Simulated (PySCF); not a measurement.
The aim was a calculation of H9Si5 (SMILES [SiH]1[SiH2][SiH2][SiH2][SiH2]1), doublet, geometry from GFN2-xTB with CASSCF(9,7)/STO-3G (PySCF).

The PySCF input:
```python
from pyscf import gto, scf, mcscf
import numpy

mol = gto.M(
    atom='''
Si    0.23085845    1.95192192    0.01904667
Si    1.91338441    0.43103640    0.47991822
Si    0.94517649   -1.68256258    0.23694039
Si   -1.28338109   -1.40839765   -0.37934533
Si   -1.77465689    0.87649146   -0.40237598
H     0.13440656    3.06219583    0.98517113
H     2.57779531    0.57705215    1.78391512
H     3.02247391    0.60928021   -0.47162970
H     1.68297364   -2.48559756   -0.74435912
H     1.05698095   -2.46225102    1.47608404
H    -1.54335655   -1.99728491   -1.69803581
H    -2.18372689   -2.14845877    0.51284777
H    -2.30310987    1.28989166   -1.71238741
H    -2.88377649    1.19631905    0.50981808
''',
    basis='sto-3g',
    spin=1,
    verbose=4,
)

mf = scf.ROHF(mol)
mf.kernel()
mc = mcscf.CASSCF(mf, 7, 10)
mc.fix_spin_(ss=0.75)
mc.kernel()
occ = numpy.linalg.eigvalsh(mc.fcisolver.make_rdm1(mc.ci, mc.ncas, mc.nelecas))[::-1]
ss = mc.fcisolver.spin_square(mc.ci, mc.ncas, mc.nelecas)[0]
print('natural occupations', occ.round(4), ' <S^2>', round(ss, 4))
```

What the program printed (banner, timings and long lists left out):

```
ecp = {}

******** <class 'pyscf.scf.rohf.ROHF'> ********
method = ROHF
initial guess = minao
damping factor = 0
level_shift factor = 0
DIIS = <class 'pyscf.scf.diis.CDIIS'>
diis_start_cycle = 1
diis_space = 8
diis_damp = 0
SCF conv_tol = 1e-09
SCF conv_tol_grad = None
SCF max_cycles = 50
direct_scf = True
direct_scf_tol = 1e-13
num. doubly occ = 39  num. singly occ = 1
Set gradient conv threshold to 3.16228e-05
init E= -1432.32780166833
  HOMO = -0.100327133689883  LUMO = 0.178283765747286  gap/eV = 7.58139
cycle= 1 E= -1433.26648553548  delta_E= -0.939  |g|= 0.175  |ddm|=  2.9
  HOMO = 0.0207944740185184  LUMO = 0.374585528300815  gap/eV = 9.62714
cycle= 2 E= -1433.29466421893  delta_E= -0.0282  |g|= 0.0436  |ddm|= 0.418
  HOMO = 0.00243927623716589  LUMO = 0.381151054444306  gap/eV = 10.30527
cycle= 3 E= -1433.29626180997  delta_E= -0.0016  |g|= 0.0053  |ddm|= 0.111
  HOMO = 0.00604803785362129  LUMO = 0.381487090656279  gap/eV = 10.21622
cycle= 4 E= -1433.29628967368  delta_E= -2.79e-05  |g|= 0.00124  |ddm|= 0.0152
  HOMO = 0.00521481976135352  LUMO = 0.381732012825106  gap/eV = 10.24555
cycle= 5 E= -1433.2962910991  delta_E= -1.43e-06  |g|= 0.000204  |ddm|= 0.00346
  HOMO = 0.00523657764834451  LUMO = 0.381731225934401  gap/eV = 10.24494
cycle= 6 E= -1433.29629115335  delta_E= -5.42e-08  |g|= 4.61e-05  |ddm|= 0.000682
  HOMO = 0.005225448585917  LUMO = 0.381735579782359  gap/eV = 10.24536
cycle= 7 E= -1433.29629115559  delta_E= -2.23e-09  |g|= 7.39e-06  |ddm|= 0.000134
  HOMO = 0.00522390561201269  LUMO = 0.381734629576937  gap/eV = 10.24538
cycle= 8 E= -1433.29629115565  delta_E= -6.5e-11  |g|= 1.52e-06  |ddm|= 2.4e-05
  HOMO = 0.00522336038849269  LUMO = 0.381734733568283  gap/eV = 10.24540
Extra cycle  E= -1433.29629115565  delta_E= -6.82e-13  |g|= 4.86e-07  |ddm|= 4.75e-06
converged SCF energy = -1433.29629115565
Traceback (most recent call last):
  File "input.py", line 30, in <module>
  File "site-packages/pyscf/mcscf/mc1step.py", line 870, in kernel
  File "site-packages/pyscf/mcscf/casci.py", line 875, in check_sanity
  File "site-packages/pyscf/mcscf/casci.py", line 825, in ncore
AssertionError
```

Diagnose this run.

The active electrons leave an odd number for the core. The run stops with an error: `AssertionError`. Mend: 9 active electrons.
```diff
 mf.kernel()
-mc = mcscf.CASSCF(mf, 7, 10)
+mc = mcscf.CASSCF(mf, 7, 9)
 mc.fix_spin_(ss=0.75)
```
The mended run converges to -1433.31877 Eh.
